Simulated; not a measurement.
Results of a calculation; reference values are marked as such.
Bh VI, 102 electrons, occupied as [Rn] 5f14 6d2. Level of theory: non-relativistic Kohn-Sham, TPSS, spin-polarised, spherical densities, point nucleus; open shells are filled with parallel spins first (spin-orbit coupling, left out, can overturn this in heavy ions); meta-GGA in the generalised Kohn-Sham scheme; relativity is left out, which matters for an element this heavy (a radial shooting solver on a logarithmic mesh with Libxc functionals).

Unscreened Slater integrals over Kohn-Sham orbitals (cm^-1). They are taken over the spin-up orbitals.

\begin{tabular}{lr}
integral & value \\ \hline
F0(6d,6d) & 115460 \\
F2(6d,6d) & 63352 \\
F4(6d,6d) & 43171 \\
F0(6d,6p) & 126210 \\
F2(6d,6p) & 66869 \\
G1(6d,6p) & 81030 \\
G3(6d,6p) & 51423 \\
F0(6d,5f) & 141880 \\
F2(6d,5f) & 43751 \\
F4(6d,5f) & 22047 \\
G1(6d,5f) & 14946 \\
G3(6d,5f) & 13694 \\
G5(6d,5f) & 11112 \\
F0(6d,6s) & 129630 \\
G2(6d,6s) & 58514 \\
F0(6p,6p) & 142040 \\
F2(6p,6p) & 78789 \\
F0(6p,5f) & 168640 \\
F2(6p,5f) & 63359 \\
G2(6p,5f) & 26587 \\
G4(6p,5f) & 21836 \\
F0(6p,6s) & 147540 \\
G1(6p,6s) & 103200 \\
F0(5f,5f) & 252510 \\
F2(5f,5f) & 128640 \\
F4(5f,5f) & 85585 \\
F6(5f,5f) & 63517 \\
F0(5f,6s) & 179830 \\
G3(5f,6s) & 29946 \\
F0(6s,6s) & 153970 \\
\end{tabular}

Derived for the open shells (J is the average intra-shell exchange parameter used in DFT+U). 6d: Racah B = F2/49 - 5 F4/441 = 803.4 cm^-1, C = 35 F4/441 = 3426 cm^-1, C/B = 4.26, F4/F2 = 0.681, J = (F2 + F4)/14 = 7609 cm^-1.

Run time: the calculation behind this took 0.27 s of wall time on one thread (processor not recorded).
